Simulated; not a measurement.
C2H6O2Si2 can be A, `O=CC1([SiH3])O[SiH2]1`, or B, `O[SiH2]O[SiH]1C=C1`.

Gas-phase electronic energies from the program, PBE0-D4/def2-TZVP geometries. CCSD(T)/CBS adds triple-zeta CCSD(T) − MP2 to the extrapolated MP2 energy (def2 sets, frozen cores). Functionals use def2-TZVPP. B3LYP here is the variant with VWN-RPA as its local correlation; programs differ in this. Each species was taken in one conformer, which may not be the lowest.

A:

Z-matrix (Å, degrees):
```
C
C 1 1.473
O 1 1.488 2 113.3
Si 1 1.885 2 117.3 3 -139.7
Si 1 1.831 2 117.3 3 65.5
O 2 1.205 1 123.6 3 167.2
H 2 1.112 1 114.4 3 -12.4
H 4 1.486 1 106.8 2 177.5
H 4 1.484 1 110.3 2 58.3
H 4 1.482 1 109.9 2 -63.7
H 5 1.476 1 121.1 2 -1.7
H 5 1.475 1 120.2 2 155.2
```

B:

```xyz
12

O     1.466    2.411    0.617
Si    1.524    0.865    1.156
O     0.550   -0.119    0.292
Si   -0.983   -0.611    0.034
C    -1.372   -1.950   -1.081
C    -1.687   -0.750   -1.602
H     1.850    2.608   -0.238
H     1.071    0.930    2.562
H     2.892    0.309    1.026
H    -1.780   -0.295    1.237
H    -1.433   -2.967   -1.450
H    -2.098   -0.431   -2.553
```

(1) Which is lower in electronic energy at CCSD(T)/CBS, and by how much? (Estimate.)

(2) Give E(B) − E(A) in kJ/mol with B3LYP-D4, CCSD/def2-TZVPP, r2SCAN-D4, MP2/def2-TZVPP, CCSD(T)/def2-TZVPP, PBE0-D4, B2PLYP. (Estimate.)

Largest T1 diagnostic: 0.016.

Answers

(1) The calculation gave: B, by 321.5 kJ/mol.

(2) The program gave: B3LYP-D4 -297.2, CCSD/def2-TZVPP -320.2, r2SCAN-D4 -297.7, MP2/def2-TZVPP -323.1, CCSD(T)/def2-TZVPP -310.2, PBE0-D4 -291.6, B2PLYP -311.0. None reverses the order clearly.

The D4 term adds +6.2 kJ/mol with B3LYP and +3.2 kJ/mol with PBE0; it sums over pairs of atoms, weighted by their polarisabilities, and B3LYP, whose exchange is more repulsive, gets the larger term. In def2-TZVPP, CCSD(T) changes the Hartree–Fock value by +37.1 kJ/mol (the triples alone add +10.0 kJ/mol) and MP2 changes it by +24.2 kJ/mol.

Wall-clock times of runs on species here (12 atoms): PBE0-D4/def2-TZVPP single point (2 runs), 4.6 to 5.5 s each; r2SCAN-D4/def2-TZVPP single point (2 runs), 7 to 8 s each; B3LYP-D4/def2-TZVPP single point (2 runs), 7 to 9 s each; PBE0-D4/def2-TZVP relaxation (2 runs), 76 to 95 s each; CCSD(T)/def2-TZVPP single point (2 runs), 6 to 7.3 min each. They ran on 4 threads of Arm Neoverse V1. The hosts were shared, so the times are rough. The program was a development build.
